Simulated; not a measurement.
Reactions of `O[SiH2]N[SiH2]Cl`.

Program: an electronic-structure code. Geometries: PBE0-D4/def2-TZVP. ΔE: electronic, gas phase. CBS: MP2 limit from def2 TZ/QZ plus the TZ coupled-cluster correction, frozen cores. This one scheme is used for every species. Elements past krypton have def2 core potentials. For Ge, Se, W outer-core shells are correlated without core-valence functions, which leaves a few kJ/mol of doubt a bond. Scalar relativity is left out up to krypton. One conformer a species, not always the lowest.

(1) Order these by ΔE at CCSD(T)/CBS, lowest first. (Estimate.)
A. `O[SiH2]N[SiH2]Cl` + `[Cl][GeH]([Cl])[SeH]` → `O[SiH2]N[SiH3]` + `[Cl][Ge]([Cl])([Cl])[SeH]`
B. `O[SiH2]N[SiH2]Cl` + `NB(F)[SeH]` → `N[SiH2]N[SiH2]O` + `FB(Cl)[SeH]`
C. `O[SiH2]N[SiH2]Cl` + `[CH3][W](=[NH])(=[NH])[Cl]` → `C[SiH2]N[SiH2]O` + `[NH]=[W](=[NH])([Cl])[Cl]`
D. `O[SiH2]N[SiH2]Cl` + `CC(F)(F)Cl` → `C[SiH2]N[SiH2]Cl` + `OC(F)(F)Cl`
E. `O[SiH2]N[SiH2]Cl` + `O=C[SiH](O)O` → `O[SiH](O)[SiH2]Cl` + `O=CN[SiH2]O`
F. `O[SiH2]N[SiH2]Cl` + CH₄ → `C[SiH2]N[SiH2]O` + HCl
G. `O[SiH2]N[SiH2]Cl` + `N[SiH2]C[SiH2]Cl` → `Cl[SiH2]C[SiH2]Cl` + `N[SiH2]N[SiH2]O`
H. `O[SiH2]N[SiH2]Cl` + `[SiH3]C[SiH2][SeH]` → `O[SiH2][SiH2][SeH]` + `[SiH3]CN[SiH2]Cl`

Largest T1 diagnostic: 0.020, for `[CH3][W](=[NH])(=[NH])[Cl]`.

Answers

(1) C (-5.2 kcal/mol), G (-0.6 kcal/mol), E (+7.0 kcal/mol), A (+10.9 kcal/mol), B (+18.5 kcal/mol), F (+27.2 kcal/mol), D (+30.5 kcal/mol), H (+43.0 kcal/mol).

Wall times of runs on species here: PBE0-D4/def2-TZVP vibrational analysis (14 runs), 1.5 s to 4.1 min each. They ran on 2 to 4 threads of various AMD EPYC, Arm Neoverse and Intel Xeon processors (where recorded), plus one NVIDIA H100 GPU for one of the runs. Some shared hosts and GPUs; development build.
